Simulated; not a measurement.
Species: Ta+. Configuration: [Xe] 4f14 5d3 6d1 (not the ground configuration).

All-electron calculation, scalar-relativistic Kohn-Sham, MS2 meta-GGA, spin-unpolarised, spherical densities, finite nucleus; meta-GGA in the generalised Kohn-Sham scheme; Fermi nuclear charge, rms radius 5.3507 fm. Program: a radial shooting solver on a logarithmic mesh with Libxc functionals.

Energy parts (hartree):
part                       energy
total                 -15601.1141
kinetic                17136.8756
electron-nucleus      -38498.5523
Hartree                 6074.3129
exchange-correlation    -313.7503

Orbitals (lengths in bohr, moments of r in powers of bohr; r(max) is where P^2 peaks):
1s: occ. 2; eigenvalue (hartree) -2477.208; <r^4> 6.202e-07; r(max) 0.01167
2s: occ. 2; eigenvalue (hartree) -426.2880; <r^4> 0.00009370; r(max) 0.06680
2p: occ. 6; eigenvalue (hartree) -373.4396; <r^4> 0.00007329; r(max) 0.05478
3s: occ. 2; eigenvalue (hartree) -98.16900; <r^4> 0.003448; r(max) 0.1884
3p: occ. 6; eigenvalue (hartree) -82.39219; <r^4> 0.003707; r(max) 0.1864
3d: occ. 10; eigenvalue (hartree) -64.02102; <r^4> 0.002880; r(max) 0.1521
4s: occ. 2; eigenvalue (hartree) -20.43523; <r^4> 0.08153; r(max) 0.4290
4p: occ. 6; eigenvalue (hartree) -15.25147; <r^4> 0.1087; r(max) 0.4496
4d: occ. 10; eigenvalue (hartree) -8.61496; <r^4> 0.1626; r(max) 0.4615
5s: occ. 2; eigenvalue (hartree) -3.08940; <r^4> 2.754; r(max) 0.9886
5p: occ. 6; eigenvalue (hartree) -1.85584; <r^4> 5.547; r(max) 1.125
4f: occ. 14; eigenvalue (hartree) -1.31179; <r^4> 0.6828; r(max) 0.4415
6s: occ. 0; eigenvalue (hartree) -0.51535; <r^4> 147.4; r(max) 2.584
5d: occ. 3; eigenvalue (hartree) -0.50755; <r^4> 42.00; r(max) 1.553
6p: occ. 0; eigenvalue (hartree) -0.31238; <r^4> 467.2; r(max) 3.327
6d: occ. 1; eigenvalue (hartree) -0.13841; <r^4> 3661; r(max) 6.125

The highest occupied level is 6d at -3.766 eV. The configuration is held as typed, so some empty levels lie below it. The electron density at the nucleus is 1.394e+06 e/bohr^3 (large components only). Summed over all electrons, <r^2> = 92.02 bohr^2, which gives a Langevin (diamagnetic) susceptibility term of -72.9 x 10^-6 cm^3/mol.

Run time: the run behind this needed 0.2 s on one thread of Arm Neoverse N1. The host was shared with other jobs.
